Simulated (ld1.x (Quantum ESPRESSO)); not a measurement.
carbon PAW: all-electron and pseudo phase curves

```
Element                 : carbon
Generator               : ld1.x (Quantum ESPRESSO) 7.5
Type                    : PAW
Functional              : LDA (PZ)
Relativity              : scalar-relativistic
Frozen core             : [He]
Valence charge          : 4
Reference configuration : 2s1 2p0 (charge +3)
Partial waves           : 2s (bound): rcut 0.95, rcutus 1.05 bohr; 2s channel at -3.35 Ry: rcut 0.95, rcutus 1.05 bohr; 2p (bound, empty): rcut 1.60, rcutus 2.20 bohr; 2p channel at -2.55 Ry: rcut 1.60, rcutus 2.20 bohr; 3d channel at 0.3 Ry: rcut 1.50, rcutus 2.10 bohr
Local potential         : all-electron potential smoothed inside 1.25 bohr (lloc = -2)
Core correction         : Bessel-smoothed model core inside 0.60 bohr
Augmentation charge     : BESSEL, radius 1.00 bohr
```

The phase is arctan(r·u′/u) with u = r·R(r), unwrapped; energies in Ry, scanned from -6 to 5 Ry. A pole is an energy at which the radial function vanishes at the test radius. The pseudo phase is shifted by a multiple of π to meet the all-electron one at the reference energy, and phase errors are pseudo minus all-electron; the curves can meet again beyond the range given. Levels narrower than the energy grid can be missing from the lists of poles.

```json
{"channel": "s", "radius (bohr)": "2.40", "reference energy (Ry)": "-4.11", "poles, all-electron": "-3.84, 2.98", "poles, pseudo": "-3.84, 2.96", "unbroken range about the reference energy with phases within 0.05 rad": "the whole range", "phase error 1 Ry above the reference energy (rad)": "-0.000"}
{"channel": "p", "radius (bohr)": "2.40", "reference energy (Ry)": "-3.53", "poles, all-electron": "-3.31, 2.40", "poles, pseudo": "-3.31, 1.30", "unbroken range about the reference energy with phases within 0.05 rad": "below -1.1", "phase error 1 Ry above the reference energy (rad)": "-0.000"}
{"channel": "d", "radius (bohr)": "2.40", "reference energy (Ry)": "0.30", "poles, all-electron": "0.65", "poles, pseudo": "0.65", "unbroken range about the reference energy with phases within 0.05 rad": "below 2.9", "phase error 1 Ry above the reference energy (rad)": "+0.002"}
```

Phases in the p channel:

```json
{"E (Ry)": "-6.00", "all-electron": "1.339", "pseudo": "1.338"}
{"E (Ry)": "-5.48", "all-electron": "1.315", "pseudo": "1.313"}
{"E (Ry)": "-4.96", "all-electron": "1.276", "pseudo": "1.275"}
{"E (Ry)": "-4.44", "all-electron": "1.200", "pseudo": "1.198"}
{"E (Ry)": "-3.92", "all-electron": "0.873", "pseudo": "0.871"}
{"E (Ry)": "-3.40", "all-electron": "-1.486", "pseudo": "-1.486"}
{"E (Ry)": "-2.88", "all-electron": "-1.749", "pseudo": "-1.749"}
{"E (Ry)": "-2.36", "all-electron": "-1.859", "pseudo": "-1.859"}
{"E (Ry)": "-1.84", "all-electron": "-1.982", "pseudo": "-1.984"}
{"E (Ry)": "-1.32", "all-electron": "-2.197", "pseudo": "-2.217"}
{"E (Ry)": "-0.80", "all-electron": "-2.743", "pseudo": "-2.894"}
{"E (Ry)": "-0.28", "all-electron": "-3.760", "pseudo": "-4.010"}
{"E (Ry)": "0.24", "all-electron": "-4.284", "pseudo": "-4.440"}
{"E (Ry)": "0.76", "all-electron": "-4.487", "pseudo": "-4.610"}
{"E (Ry)": "1.28", "all-electron": "-4.591", "pseudo": "-4.709"}
{"E (Ry)": "1.80", "all-electron": "-4.657", "pseudo": "-4.786"}
{"E (Ry)": "2.32", "all-electron": "-4.706", "pseudo": "-4.862"}
{"E (Ry)": "2.84", "all-electron": "-4.747", "pseudo": "-4.955"}
{"E (Ry)": "3.36", "all-electron": "-4.785", "pseudo": "-5.103"}
{"E (Ry)": "3.88", "all-electron": "-4.826", "pseudo": "-5.413"}
{"E (Ry)": "4.40", "all-electron": "-4.875", "pseudo": "-6.190"}
{"E (Ry)": "4.92", "all-electron": "-4.944", "pseudo": "-7.043"}
```

Time and hardware: the calculation behind this took 0.52 s of wall time on one thread (processor not recorded).
